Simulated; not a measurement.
The same group exchange along the group B, Ga, In.

Calculated with an electronic-structure code (gas phase, PBE0-D4/def2-TZVP geometries, no zero-point term in ΔE). CCSD(T)/CBS is the MP2 limit (def2-TZVPP, def2-QZVPP) plus CCSD(T) − MP2 in def2-TZVPP, frozen cores. This one scheme is used for every species. Double bonds are as drawn, so ΔE can hold a change between cis and trans. DFT in def2-TZVPP. def2 core potentials past Kr. For Ga, In outer-core shells are correlated without core-valence functions, which leaves a few kJ/mol of doubt a bond. Scalar relativity is left out up to krypton. One conformer a species, not always the lowest.

```tsv
reaction	CCSD(T)/CBS(def2) (kJ/mol)
`COB(S)OC` + `C=C(F)[SiH3]` → `C/C=C(\F)[SiH3]` + `COB(O)S`	?
`C[O][Ga]([SH])[O]C` + `C=C(F)[SiH3]` → `C/C=C(\F)[SiH3]` + `C[O][Ga]([OH])[SH]`	-75
`C[O][In]([SH])[O]C` + `C=C(F)[SiH3]` → `C/C=C(\F)[SiH3]` + `C[O][In]([OH])[SH]`	-76
```

**Question.** Fill in the missing values. (Best estimate.)

**Answer.** The calculation gave: `COB(S)OC` + `C=C(F)[SiH3]` → `C/C=C(\F)[SiH3]` + `COB(O)S`: -65.8 kJ/mol.

Largest T1 diagnostic: 0.016, for `C[O][In]([OH])[SH]`.

Wall times of runs on species here: PBE0-D4/def2-TZVP vibrational analysis (3 runs), 94 s to 2.8 min each. They ran on 2 to 4 threads of AMD EPYC 7R13 or Arm Neoverse V2 (where recorded), plus one NVIDIA H100 GPU for one of the runs. Some shared hosts and GPUs; development build.
